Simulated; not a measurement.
Reaction (formal exchange of groups at the In–C bond): `C[O][In]([CH3])[SH]` + `CC1=CC1F` → `C[O][In]([F])[SH]` + `CC1=CC1C`

Isolated molecules relaxed with PBE0-D4/def2-TZVP; ΔE leaves out vibrations. CCSD(T)/CBS adds triple-zeta CCSD(T) − MP2 to the extrapolated MP2 energy (def2 sets, frozen cores). Functionals use def2-TZVPP. B3LYP here is the variant with VWN-RPA as its local correlation; programs differ in this. Elements past krypton have def2 core potentials. For In outer-core shells are correlated without core-valence functions, which leaves a few kJ/mol of doubt a bond. One conformer a species, not always the lowest.

```csv
level,ΔE (kcal/mol)
PBE-D4,-15.9
r2SCAN-D4,-16.3
PBE0-D4,-15.8
r2SCAN,-16.3
B3LYP,-16.4
CCSD(T)/def2-TZVPP,-17.0
HF/def2-QZVPP,-18.6
CCSD/CBS(def2),-18.3
```

Problem. What does CCSD(T)/CBS give? (An estimate is asked.)

Solution. The calculation gave: -18.3 kcal/mol. The listed levels differ from it by 2.4, 2.0, 2.5, 2.0, 1.9, 1.3, -0.3, 0.0 kcal/mol.

Largest T1 diagnostic among the species: 0.016.

CCSD(T)/CBS has its own doubt, a few kJ/mol and more with outer-core shells, so smaller differences from it don't rank the levels.

Wall-clock times of runs on species here: CCSD(T)/def2-TZVPP single point (4 runs), 7.5 s to 3.1 min each. They ran on 2 to 4 threads of various AMD EPYC, Arm Neoverse and Intel Xeon processors, plus one NVIDIA H100 GPU for one of the runs. Shared hosts and GPUs; development build.
